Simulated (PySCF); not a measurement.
A side-by-side comparison of computed properties.

First species: C₅H₁₁ClO.
Structure used (GFN2-xTB), in Å, numbered top down from 1:
```
atom  x, y, z in Å
C1    -1.357   -1.169    0.971
C2    -1.012    0.034    0.092
C3    -1.894    1.231    0.432
O4     0.331    0.464    0.271
C5     1.311   -0.375   -0.286
C6     2.615    0.411   -0.295
Cl7    3.908   -0.561   -1.024
H8    -0.757   -2.035    0.704
H9    -1.175   -0.924    2.014
H10   -2.406   -1.425    0.845
H11   -1.158   -0.242   -0.967
H12   -1.638    2.074   -0.204
H13   -1.734    1.518    1.467
H14   -2.941    0.978    0.286
H15    1.035   -0.660   -1.313
H16    1.439   -1.294    0.304
H17    2.916    0.660    0.722
H18    2.508    1.322   -0.882
```

Second species: C4H7F.
Structure used (GFN2-xTB), in Å, numbered top down from 1:
```
atom  x, y, z in Å
C1     1.9412    0.1260    0.2502
C2     0.5532   -0.4138    0.1477
C3    -0.5362    0.3106   -0.0495
C4    -1.9457   -0.1604   -0.1609
F5    -0.4342    1.6623   -0.1757
H6     1.9454    1.2064    0.1371
H7     2.3721   -0.1306    1.2177
H8     2.5719   -0.3137   -0.5221
H9     0.4405   -1.4828    0.2445
H10   -2.5552    0.3072    0.6121
H11   -1.9942   -1.2390   -0.0549
H12   -2.3576    0.1271   -1.1281
```

Levels: CAM-B3LYP/def2-SVPD for dipole moment, HOMO energy, LUMO energy, HOMO–LUMO gap, static isotropic polarisability and electronic spatial extent ⟨r²⟩ about the centre of nuclear charge; TDDFT CAM-B3LYP/def2-SVPD for lowest singlet excitation; TDA CAM-B3LYP/def2-SVPD for lowest triplet excitation (Tamm–Dancoff); GFN2-xTB for rotational constant A and rotational constant C. Geometries: GFN2-xTB. All species are isolated and taken at one optimised geometry, non-relativistic unless stated. Electronic properties by PySCF.

Dipoles, sizes and rotational constants follow the conformer. The torsions of the flexible species, by atom-mapped SMILES:
- `[CH3:1][CH:2]([CH3:3])[O:4][CH2:5][CH2:6][Cl:7]`: C1–C2–O4–C5 73°, C2–O4–C5–C6 166°, O4–C5–C6–Cl7 -179°

| property | column X | column Y |
| --- | --- | --- |
| dipole moment | 2.16 D | 1.60 D |
| HOMO energy | -9.13 eV | -8.32 eV |
| LUMO energy | 1.25 eV | 1.34 eV |
| HOMO–LUMO gap | 10.38 eV | 9.66 eV |
| lowest singlet excitation | 7.34 eV | 6.53 eV |
| lowest triplet excitation (Tamm–Dancoff) | 6.84 eV | 4.48 eV |
| static isotropic polarisability | 81.6 au | 51.6 au |
| electronic spatial extent ⟨r²⟩ about the centre of nuclear charge | 1596 bohr² | 480 bohr² |
| rotational constant A | 6.385 GHz | 9.405 GHz |
| rotational constant C | 0.693 GHz | 2.714 GHz |

Which column belongs to which species?

Column X is the first species and column Y the second. The first has 18 atoms and 66 electrons, the second 12 and 40.

How does each property change from the first species to the second?

dipole moment -0.56 D; HOMO energy +0.81 eV; LUMO energy +0.09 eV; HOMO–LUMO gap -0.72 eV; lowest singlet excitation -0.81 eV; lowest triplet excitation (Tamm–Dancoff) -2.36 eV; static isotropic polarisability -30.0 au; electronic spatial extent ⟨r²⟩ about the centre of nuclear charge -1116 bohr²; rotational constant A +3.020 GHz; rotational constant C +2.021 GHz.

On the first: A dipole of 2.16 D is allowed in C1, and pure rotational transitions are dipole-allowed. No computed singlet falls in the visible range (750 to 380 nm, 1.65 to 3.26 eV); S1 lies 4.08 eV above its blue end.

On the second: The 8 singlets span 6.53 to 9.18 eV, and their oscillator strengths add up to 0.65. The principal polarisabilities are 39.9, 47.1 and 67.7 au; their mean is the isotropic value.

Time and hardware: of two timed runs behind this (TDDFT CAM-B3LYP/def2-SVPD; inputs of 12 to 18 atoms), the shorter needed 13 s of wall time and the longer 66 s, on one thread (processor not recorded).
